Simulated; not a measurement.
`[NH2][Hf]([Cl])([Cl])[Cl]` + `CC[SeH]` → `CC[Se][Hf]([Cl])([Cl])[Cl]` + NH₃  (ligand exchange at the Hf–N bond)

Program: an electronic-structure code. Geometries: PBE0-D4/def2-TZVP. ΔE: electronic, gas phase. CCSD(T)/CBS is the MP2 limit (def2-TZVPP, def2-QZVPP) plus CCSD(T) − MP2 in def2-TZVPP, frozen cores. This one scheme is used for every species. DFT in def2-TZVPP. B3LYP here is the variant with VWN-RPA as its local correlation; programs differ in this. HSE06 is defined as in plane-wave codes. Elements past krypton have def2 core potentials. For Hf, Se outer-core shells are correlated without core-valence functions, which leaves a few kJ/mol of doubt a bond. Scalar relativity is left out up to krypton. Each species was taken in one conformer, which may not be the lowest. Close contacts that the SMILES don't draw, and that count in the energies: H···Hf 2.67 Å in `CC[Se][Hf]([Cl])([Cl])[Cl]`.

`[NH2][Hf]([Cl])([Cl])[Cl]`:

```xyz
7

N     0.852    0.948    0.081
Hf   -0.464   -0.544   -0.055
Cl   -0.523   -1.185   -2.300
Cl    0.239   -2.231    1.403
Cl   -2.568    0.227    0.631
H     1.310    1.256    0.929
H     1.154    1.530   -0.689
```

`CC[SeH]`:

```xyz
9

C    -0.117   -0.711    0.668
C     0.590    0.214   -0.296
Se   -0.566    0.929   -1.705
H     0.590   -1.108    1.403
H    -0.575   -1.552    0.143
H    -0.906   -0.188    1.212
H     1.374   -0.308   -0.848
H     1.056    1.058    0.212
H    -1.447    1.665   -0.788
```

`CC[Se][Hf]([Cl])([Cl])[Cl]`:

Cartesian coordinates in Å:
```
C 1.165 1.521 -0.300
C 0.156 0.846 0.598
Se 0.833 -0.892 1.293
Hf -0.987 -1.950 -0.085
Cl -0.777 -4.248 0.145
Cl -0.705 -1.292 -2.308
Cl -3.065 -1.217 0.685
H 1.369 0.918 -1.185
H 0.780 2.491 -0.629
H 2.107 1.688 0.224
H -0.798 0.707 0.072
H -0.077 1.428 1.489
```

NH₃:

Z-matrix (Å, degrees):
```
N
H 1 1.013
H 1 1.013 2 107.1
H 1 1.013 2 107.1 3 -114.5
```

| level | ΔE (kJ/mol) | difference from CCSD(T)/CBS |
| --- | --- | --- |
| LDA (SPW92) | -30.3 | 4.1 |
| PBE-D4 | -31.5 | 2.9 |
| revPBE-D4 | -30.3 | 4.1 |
| BLYP-D4 | -24.4 | 10.0 |
| B97M-V | -26.0 | 8.4 |
| PBE0-D4 | -31.1 | 3.3 |
| B3LYP-D4 | -24.6 | 9.8 |
| r2SCANh-D4 | -29.6 | 4.8 |
| r2SCAN0-D4 | -29.5 | 4.9 |
| HSE06-D4 | -31.4 | 3.0 |
| BHLYP-D4 | -25.5 | 8.9 |
| CAM-B3LYP-D4 | -15.2 | 19.2 |
| ωB97X-V | -19.1 | 15.3 |
| ωB97M-V | -23.9 | 10.5 |
| B2PLYP | -23.7 | 10.7 |
| PBE-QIDH | -33.6 | 0.8 |
| PBE | -23.0 | 11.4 |
| revPBE | -17.8 | 16.6 |
| BLYP | -8.8 | 25.6 |
| r2SCAN | -26.9 | 7.5 |
| PBE0 | -23.1 | 11.3 |
| B3LYP | -10.9 | 23.5 |
| r2SCANh | -26.7 | 7.7 |
| r2SCAN0 | -26.3 | 8.1 |
| HSE06 | -23.5 | 10.9 |
| BHLYP | -10.5 | 23.9 |
| CAM-B3LYP | -6.2 | 28.2 |
| LC-ωPBE | -11.2 | 23.2 |
| RPA@PBE/def2-TZVPP | -31.4 | 3.0 |
| HF/def2-SVP | 4.6 | 39.0 |
| MP2/def2-SVP | -27.7 | 6.7 |
| CCSD/def2-SVP | -12.5 | 21.9 |
| CCSD(T)/def2-SVP | -18.7 | 15.7 |
| HF/def2-TZVPP | -1.8 | 32.6 |
| MP2/def2-TZVPP | -45.2 | -10.8 |
| SCS-MP2/def2-TZVPP | -33.4 | 1.0 |
| HF/def2-QZVPP | -1.3 | 33.1 |
| SCS-MP2/def2-QZVPP | -33.3 | 1.1 |
| HF/CBS(def2) | -1.2 | 33.2 |
| CCSD/CBS(def2) | -26.5 | 7.9 |
| CCSD(T)/CBS | -34.4 | 0 |

Largest T1 diagnostic among the species: 0.014.

In def2-TZVPP, CCSD(T) changes the Hartree–Fock value by −31.3 kJ/mol (the triples alone add −7.9 kJ/mol) and MP2 changes it by −43.4 kJ/mol. The D4 term adds −13.7 kJ/mol with B3LYP and −8.0 kJ/mol with PBE0; it sums over pairs of atoms, weighted by their polarisabilities, and B3LYP, whose exchange is more repulsive, gets the larger term. At CCSD(T), def2-SVP lies +15.7 kJ/mol from the extrapolated value and def2-TZVPP +1.3 kJ/mol.

CCSD(T)/CBS has its own doubt, a few kJ/mol and more with outer-core shells, so smaller differences from it don't rank the levels.

Wall times of runs on species here (4 to 12 atoms): revPBE-D4/def2-TZVPP single point (4 runs), 0.56 to 2.8 s each on 2 to 4 threads, plus one NVIDIA H100 GPU for one of the runs; BHLYP-D4/def2-TZVPP single point (4 runs), 0.97 to 4.1 s each on 2 to 4 threads, plus one NVIDIA H100 GPU for one of the runs; r2SCANh-D4/def2-TZVPP single point (4 runs), 1.2 to 7 s each on 2 to 4 threads, plus one NVIDIA H100 GPU for one of the runs; CCSD(T)/def2-SVP single point (4 runs), 0.51 to 7 s each on 2 to 4 threads, plus one NVIDIA H100 GPU for one of the runs; wB97M-V/def2-TZVPP single point (4 runs), 1.9 to 16 s each on 2 to 4 threads, plus one NVIDIA H100 GPU for one of the runs; PBE0-D4/def2-TZVP vibrational analysis (4 runs), 7.5 s to 3.7 min each on 2 to 4 threads, plus one NVIDIA H100 GPU for one of the runs. They ran on AMD EPYC 7R13 or Arm Neoverse V1 (where recorded). Some hosts and some GPUs were shared, so the times are rough. The program was a development build.
